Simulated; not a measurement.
A set of 12 reactions (ligand exchange), with CCSD(T)/CBS values in kJ/mol:

```json
{"reaction": "`N[Si]Cl` + CH₃OH → `CO[Si]Cl` + NH₃", "ΔE": "-38.6"}
{"reaction": "`C=C[Si](N)(F)O[SiH3]` + `BO[SiH2]S` → `BO[SiH2]S[SiH3]` + `C=C[Si](N)(O)F`", "ΔE": "40.3"}
{"reaction": "`[OH][Al]([F])[O][SiH3]` + `OB(O)Br` → `OB(Br)O[SiH3]` + `[OH][Al]([OH])[F]`", "ΔE": "15.9"}
{"reaction": "`[SiH3]BN[SiH3]` + CH₃SH → `CSB[SiH3]` + `N[SiH3]`", "ΔE": "20.7"}
{"reaction": "`[SiH3]SC1CO1` + `NC([SiH3])S` → `NC([SiH3])S[SiH3]` + `SC1CO1`", "ΔE": "-0.1"}
{"reaction": "`O=C(O)C[SiH3]` + `O[SiH](F)[SiH3]` → `F[SiH]([SiH3])O[SiH3]` + `CC(=O)O`", "ΔE": "-110.1"}
{"reaction": "`C[N](C)[Ge]([F])([F])[F]` + H₂S → `[F][Ge]([F])([F])[SH]` + `CNC`", "ΔE": "-14.7"}
{"reaction": "`C[SiH2]C(F)S` + `CN[SiH3]` → `C[SiH2]N(C)[SiH3]` + `FCS`", "ΔE": "-71.2"}
{"reaction": "`[CH3][AlH][O][SiH3]` + `N[SiH2][SeH]` → `N[SiH2][Se][SiH3]` + `[CH3][AlH][OH]`", "ΔE": "39.6"}
{"reaction": "`[AlH2][CH2][GeH3]` + `N=CO` → `N=C[O][AlH2]` + `[CH3][GeH3]`", "ΔE": "-113.2"}
{"reaction": "`C[Si](F)(F)[GeH3]` + `CCO` → `CC[O][GeH3]` + `C[SiH](F)F`", "ΔE": "-18.5"}
{"reaction": "`CO[SiH2]N` + H₂S → `N[SiH2]S` + CH₃OH", "ΔE": "46.3"}
```

Calculated with an electronic-structure code (gas phase, PBE0-D4/def2-TZVP geometries, no zero-point term in ΔE). CCSD(T)/CBS adds triple-zeta CCSD(T) − MP2 to the extrapolated MP2 energy (def2 sets, frozen cores). This one scheme is used for every species. DFT in def2-TZVPP. B3LYP here is the variant with VWN-RPA as its local correlation; programs differ in this. For Br, Ge, Se outer-core shells are correlated without core-valence functions, which leaves a few kJ/mol of doubt a bond. Scalar relativity is left out up to krypton. Each species was taken in one conformer, which may not be the lowest.

(1) Give the mean, mean absolute and largest difference (level minus CCSD(T)/CBS, kJ/mol) for: PBE-D4, PBE0-D4, ωB97M-V, PBE, r2SCAN, PBE0, B3LYP, HF/def2-TZVPP, MP2/def2-TZVPP, HF/def2-QZVPP, MP2/def2-QZVPP, SCS-MP2/def2-QZVPP, HF/CBS(def2), MP2/CBS(def2). (An estimate is asked.)

The largest T1 diagnostic in the set is 0.015, for `CSB[SiH3]` (customary mark 0.02).

CCSD(T)/CBS is a level of theory with its own doubt, and the functionals carry their triple-zeta basis error, so these figures describe this set and don't rank the functionals.

Answers

(1) The program gave:
```csv
level,mean,mean absolute,largest
PBE-D4,-1.6,10.1,17.7
PBE0-D4,-0.6,7.0,13.8
ωB97M-V,0.7,1.9,-5.9
PBE,-1.0,10.1,-19.0
r2SCAN,-1.4,3.6,-11.9
PBE0,-0.1,7.4,-15.0
B3LYP,0.6,4.8,-13.0
HF/def2-TZVPP,2.1,13.8,29.7
MP2/def2-TZVPP,-1.4,2.2,-10.5
HF/def2-QZVPP,2.2,14.8,32.1
MP2/def2-QZVPP,-1.9,2.2,-8.3
SCS-MP2/def2-QZVPP,-0.8,4.3,-13.7
HF/CBS(def2),2.2,14.9,32.4
MP2/CBS(def2),-2.3,2.4,-5.9
```

Wall-clock times of runs on species here (3 to 16 atoms): PBE-D4/def2-TZVPP single point (46 runs), 0.2 to 11 s each on 2 to 4 threads, plus one NVIDIA H100 GPU for 4 of the runs; wB97M-V/def2-TZVPP single point (46 runs), 0.7 to 21 s each on 2 to 4 threads, plus one NVIDIA H100 GPU for 4 of the runs; PBE0-D4/def2-TZVP relaxation (46 runs), 0.6 s to 7.6 min each on 2 to 4 threads, plus one NVIDIA H100 GPU for 7 of the runs; PBE0-D4/def2-TZVP vibrational analysis (36 runs), 2.9 s to 5 min each on 2 to 4 threads, plus one NVIDIA H100 GPU for 3 of the runs. They ran on various AMD EPYC, Arm Neoverse and Intel Xeon processors (where recorded). Some hosts and some GPUs were shared, and the program was a development build.
